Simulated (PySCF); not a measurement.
All values below come from PySCF with PBE-D3(BJ)/def2-TZVP // CAM-B3LYP-D3(BJ)/def2-SVP. All species are isolated molecules in the gas phase. One relaxed conformer stands for a flexible species; it need not be the lowest. Excitations are Tamm–Dancoff values on a coarser integration grid. The basis has no diffuse functions, so Rydberg states are missing or too high.

Reference species (SMILES): `C[N](C)[InH][N](C)C` (C–N–In–N torsion -170°, N–In–N–C torsion 9°) (neutral, multiplicity 1).

S1–T1 gap (TDA): 0.54 eV
S1 excitation (TDA): 3.42 eV
brightest of the four lowest singlets (TDA): 3.67 eV

Changed species: `[N](C)(C)[In]([N](C)C)[N](C)C` (0 of 3 N(CH3)2 replaced by H; the reference has 1 of 3 N(CH3)2 replaced by H).

Problem. Predict the effect on the S1–T1 gap (TDA), S1 excitation (TDA) and brightest of the four lowest singlets (TDA).

Solution. the S1–T1 gap (TDA) drops by 0.25 eV, to 0.29 eV; the S1 excitation (TDA) decreases by 0.46 eV, to 2.96 eV; the brightest of the four lowest singlets (TDA) goes up by 0.24 eV, to 3.91 eV.
